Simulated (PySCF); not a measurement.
IK, singlet, geometry from GFN2-xTB (such geometries of metal compounds can be far from the true shape) (core potentials on I).

The PySCF input:
```python
from pyscf import gto, scf, dft

mol = gto.Mole()
mol.atom = '''
    K    -0.00000000   -0.00000000   -2.32381628
    I     0.00000000    0.00000000    0.83306621
'''
mol.basis = 'def2-svp'
mol.ecp = {'I': 'def2-svp'}
mol.verbose = 3
mol.build()

mf = dft.RKS(mol)
mf.xc = 'camb3lyp'
mf = mf.density_fit(auxbasis='def2-universal-jkfit')
mf.kernel()
mf.analyze()
```

Problem. What is the computed total energy (DF-CAMB3LYP/def2-SVP run with PySCF)?

Solution. -897.6519 Eh

Problem. What is the computed HOMO-LUMO gap (DF-CAMB3LYP/def2-SVP)?

Solution. 5.19 eV

Problem. Estimate the nuclear repulsion energy that DF-CAMB3LYP/def2-SVP returns for this input.

Solution. 79.6226 Eh
